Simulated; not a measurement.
Reaction (formal exchange of groups at the Si–Ge bond): `[SiH3][SiH2][GeH2][SiH2][SiH3]` + difluoromethane → `FC(F)[SiH2][SiH3]` + `[SiH3][SiH2][GeH3]`

Computed with an electronic-structure code on PBE0-D4/def2-TZVP structures; ΔE is electronic, products minus reactants. CCSD(T)/CBS adds triple-zeta CCSD(T) − MP2 to the extrapolated MP2 energy (def2 sets, frozen cores). This one scheme is used for every species. DFT in def2-TZVPP. B3LYP here is the variant with VWN-RPA as its local correlation; programs differ in this. For Ge outer-core shells are correlated without core-valence functions, which leaves a few kJ/mol of doubt a bond. Scalar relativity is left out up to krypton. One conformer a species, not always the lowest.

Task: Is it downhill or uphill in electronic energy at CCSD(T)/CBS, and by how much? (Estimate.)

Result: The calculation gave: Uphill: ΔE = +66.0 kJ/mol.

Task: What do these levels give: PBE-D4, r2SCAN-D4, B3LYP-D4, ωB97X-V, PBE, B3LYP, MP2/def2-TZVPP, SCS-MP2/def2-TZVPP, CCSD/def2-TZVPP, MP2/def2-QZVPP, SCS-MP2/def2-QZVPP, CCSD/CBS(def2)? (Estimate.)

Result: Computed: PBE-D4 66.2, r2SCAN-D4 61.8, B3LYP-D4 62.3, ωB97X-V 57.8, PBE 58.3, B3LYP 49.8, MP2/def2-TZVPP 70.8, SCS-MP2/def2-TZVPP 64.0, CCSD/def2-TZVPP 64.0, MP2/def2-QZVPP 70.4, SCS-MP2/def2-QZVPP 63.2, CCSD/CBS(def2) 64.0 kJ/mol.

Largest T1 diagnostic among the species: 0.013.

In def2-TZVPP, CCSD(T) changes the Hartree–Fock value by +14.3 kJ/mol (the triples alone add +2.1 kJ/mol) and MP2 changes it by +19.1 kJ/mol. The D4 term adds +12.5 kJ/mol with B3LYP and +7.8 kJ/mol with PBE0; it sums over pairs of atoms, weighted by their polarisabilities, and B3LYP, whose exchange is more repulsive, gets the larger term.

Wall times of runs on species here (5 to 17 atoms): PBE0-D4/def2-TZVPP single point (4 runs), 0.45 to 3.4 s each on 2 to 4 threads, plus one NVIDIA H100 GPU for one of the runs; PBE0-D4/def2-TZVP vibrational analysis (2 runs), 7 s to 1.8 min each on 2 to 4 threads. They ran on Arm Neoverse V1 or Arm Neoverse V2 (where recorded). Some hosts and some GPUs were shared, and the program was a development build.
